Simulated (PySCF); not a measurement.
F2H5NSi2, SMILES [SiH2](F)N[SiH2]F. Heavy atoms are numbered as in [SiH2:1]([F:2])[NH:3][SiH2:4][F:5]. Hydrogens are named by the atom that carries them.

Geometry: PBE-D3(BJ)/def2-SVP. This is a generated structure with no PubChem entry under its InChIKey; it may be hypothetical. The values are those of a single conformer.

Calculation: r2SCAN/def2-TZVP run with PySCF.

ESP charges are fitted to the potential on shells at 1.4 to 2.0 van der Waals radii. Atomic charges (e), one atom of each kind:

| atom | ESP fit | IAO | meta-Löwdin |
|---|---|---|---|
| Si1 (SiH2) | 0.54 | 1.18 | 1.02 |
| F2 | -0.27 | -0.54 | -0.51 |
| N3 (NH) | -0.67 | -0.95 | -0.80 |
| H on Si1 | -0.08 | -0.15 | -0.12 |
| H on N3 | 0.37 | 0.28 | 0.25 |

**Question.** Give the Mayer and Wiberg (Löwdin basis) orders of the bonds. (The exact figures need the calculation; the answer reports its results.)

**Answer.** 
```json
[
 {"bond": "Si1–F2", "Mayer": "1.07", "Wiberg": "1.68"},
 {"bond": "Si1–N3", "Mayer": "1.13", "Wiberg": "1.43"},
 {"bond": "N3–Si4", "Mayer": "1.13", "Wiberg": "1.43"},
 {"bond": "Si4–F5", "Mayer": "1.07", "Wiberg": "1.68"}
]
```
